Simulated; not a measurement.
The gradient vanishes at this geometry of GeF4.

```xyz
5

F      1.2979    -1.0974    -0.0930
Ge     0.0000     0.0000     0.0000
F      0.6020     1.5922    -0.0029
F     -1.0269    -0.2207    -1.3395
F     -0.8730    -0.2740     1.4353
```
Charge 0, spin multiplicity 1.

Is this stationary point a minimum or a saddle point for B3LYP (VWN5)/def2-TZVP, unrestricted? Give the evidence from the Hessian.

Minimum. Vibrational wavenumbers (cm⁻¹): 196, 196, 264, 264, 264, 711 (the lowest ones). No other multiplicity that converged ends lower. At this point <S²> = 0.00.
